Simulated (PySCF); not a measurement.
**Levels of Th⁵³⁺ from EOM-EA-GCCSD**

Reference: closed-shell Th⁵⁴⁺, [Kr]; one electron is added. Calculated with PySCF 2.14, two-component X2C-1e with screened spin-orbit coupling, an even-tempered Gaussian basis (18 s from 3.7 bohr⁻², ratio 2.6; 16 p from 4.8 bohr⁻², ratio 2.6; 11 d from 4.8 bohr⁻², ratio 2.6; 5 f from 4.9 bohr⁻², ratio 2.8); frozen [Ar] 3d10; the 114 highest virtual spinors dropped; of the others 74 kept and the rest restored at second order. No Breit or QED terms. Binding energies in eV.

| level | Koopmans |
| --- | --- |
| 4d3/2 | 3085.8 |
| 4d5/2 | 3030.4 |

(1) How does correlation move these levels?

For comparison, the ionisation energy of Th⁵³⁺ is 3086 ± 5 eV (theoretical estimate listed by NIST; NIST Atomic Spectra Database, ionization energies).

Results:

(1) 4d3/2: second order 3087.7, EOM-CCSD 3087.6; 4d5/2: second order 3032.1, EOM-CCSD 3032.0.

Run time: the PySCF run behind this needed 8.3 s of wall time on one thread of Arm Neoverse V2. The host was shared with other jobs. Work shared with other runs, such as the integrals, isn't counted.
